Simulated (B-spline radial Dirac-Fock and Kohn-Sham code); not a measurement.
**X-ray scattering factor of In¹⁸⁺**

System: the In¹⁸⁺ ion, 1s2 2s2 2p6 3s2 3p6 3d10 4s2 4p1.

Level of theory: relativistic Hartree-Fock (Dirac-Fock) wave functions, averaged over the configuration; a radial finite-basis atomic code. f₀ is the Fourier transform of the spherical electron density, S the Waller-Hartree incoherent function, and s = sin θ/λ. The electron scattering factor follows from the Mott-Bethe formula f_e = 0.023934 Å⁻¹·(Z − f₀)/s².

| s (Å⁻¹) | f₀ | S | f_e (Å) |
| --- | --- | --- | --- |
| 0 | 31.000 | 0.000 | – |
| 0.03 | 30.971 | 0.033 | 479.444 |
| 0.04 | 30.949 | 0.059 | 270.021 |
| 0.05 | 30.920 | 0.092 | 173.088 |
| 0.06 | 30.885 | 0.132 | 120.432 |
| 0.08 | 30.797 | 0.233 | 68.074 |
| 0.1 | 30.684 | 0.360 | 43.838 |
| 0.12 | 30.547 | 0.513 | 30.670 |
| 0.15 | 30.299 | 0.787 | 19.893 |
| 0.19 | 29.892 | 1.222 | 12.669 |
| 0.24 | 29.273 | 1.856 | 8.197 |
| 0.3 | 28.393 | 2.705 | 5.480 |
| 0.37 | 27.221 | 3.749 | 3.808 |
| 0.47 | 25.378 | 5.233 | 2.559 |
| 0.59 | 23.079 | 6.915 | 1.782 |
| 0.73 | 20.481 | 8.745 | 1.281 |
| 0.92 | 17.299 | 11.074 | 0.896 |
| 1.15 | 14.035 | 13.624 | 0.633 |
| 1.43 | 10.883 | 16.263 | 0.446 |
| 1.79 | 8.100 | 19.020 | 0.306 |
| 2.24 | 6.211 | 21.646 | 0.204 |
| 2.81 | 5.057 | 23.982 | 0.133 |
| 3.51 | 4.076 | 25.927 | 0.087 |

f₀ starts at the number of electrons, 31, and has fallen to half at s ≈ 1.05 Å⁻¹. The sum of ⟨r²⟩ over the electrons is 4.338 bohr². For an ion f_e diverges as s goes to zero, because of the net charge.

Values without a named source are computed, but for edge energies of neutral atoms, which are taken from tables.
